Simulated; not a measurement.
The uranium ion U45+, configuration [Kr] 4d10 5s1 (not the ground configuration). All-electron calculation, scalar-relativistic Kohn-Sham, BLYP, spin-polarised, spherical densities, finite nucleus; open shells are filled with parallel spins first (spin-orbit coupling, left out, can overturn this in heavy ions); Fermi nuclear charge, rms radius 5.8571 fm. Program: a radial shooting solver on a logarithmic mesh with Libxc functionals.

Local quantities along the radius. ELF = 1/(1 + alpha^2) is the electron localisation function; alpha = (tau - tau_W)/tau_unif compares the Pauli kinetic energy density with that of the uniform gas (summed over spins); 4 pi r^2 rho is in e/bohr; r v_xc is r times the local exchange-correlation potential of spin up (hartree bohr). tau is taken from the large components.

r (bohr),ELF,alpha,4 pi r^2 rho,r v_xc
0.001029,1.000,0.02130,22.89,-0.1694
0.001329,0.999,0.02420,31.68,-0.1922
0.001717,0.999,0.02836,43.09,-0.2200
0.002218,0.999,0.03453,57.36,-0.2531
0.002842,0.998,0.04370,73.70,-0.2899
0.003672,0.997,0.05899,92.22,-0.3322
0.004743,0.993,0.08545,110.4,-0.3771
0.006127,0.982,0.1346,125.0,-0.4217
0.007851,0.950,0.2286,132.4,-0.4610
0.01014,0.845,0.4286,131.1,-0.4937
0.0131,0.600,0.8161,123.0,-0.5175
0.01692,0.371,1.302,116.8,-0.5394
0.02169,0.355,1.347,123.7,-0.5859
0.02801,0.542,0.9189,148.1,-0.6973
0.03618,0.721,0.6226,175.2,-0.8190
0.04674,0.713,0.6347,179.2,-0.8909
0.0599,0.498,1.004,157.4,-0.9046
0.07737,0.361,1.330,144.5,-0.9330
0.09995,0.577,0.8554,162.6,-1.105
0.1291,0.739,0.5950,161.4,-1.215
0.1654,0.510,0.9802,109.4,-1.126
0.2137,0.228,1.839,72.70,-1.010
0.2761,0.660,0.7184,82.76,-1.277
0.3566,0.772,0.5432,66.96,-1.271
0.457,0.512,0.9760,27.87,-1.026
0.5903,0.240,1.779,6.622,-0.7578
0.7625,0.309,1.496,1.058,-0.5482
0.985,0.313,1.482,0.06928,-0.3840
1.262,0.086,3.253,0.001192,-0.1823

On this mesh the ELF has minima near r = 0.019, 0.077, 0.21, 0.59 bohr, which separate the shells, and maxima near 0.041 (0.74), 0.13 (0.74), 0.31 (0.77), 0.87 (0.35).

Self-consistent cycle (total energy in hartree, residual of the potential): 1: -26478.90244, 1e+02; 2: -26583.76154, 8e+01; 3: -26655.86555, 2e+00; 4: -26656.17210, 9e-01; 5: -26656.03292, 3e-02; 6: -26656.03149, 1e-03; 7: -26656.03160, 2e-04; 8: -26656.03161, 1e-04; 9: -26656.03161, 5e-05; 10: -26656.03161, 2e-05; 11: -26656.03161, 2e-06; 12: -26656.03161, 9e-08; 13: -26656.03161, 4e-08; 14: -26656.03161, 2e-09.

The run behind this took 0.22 s of wall time on one thread of Arm Neoverse V2. The host was shared, so the time is rough.
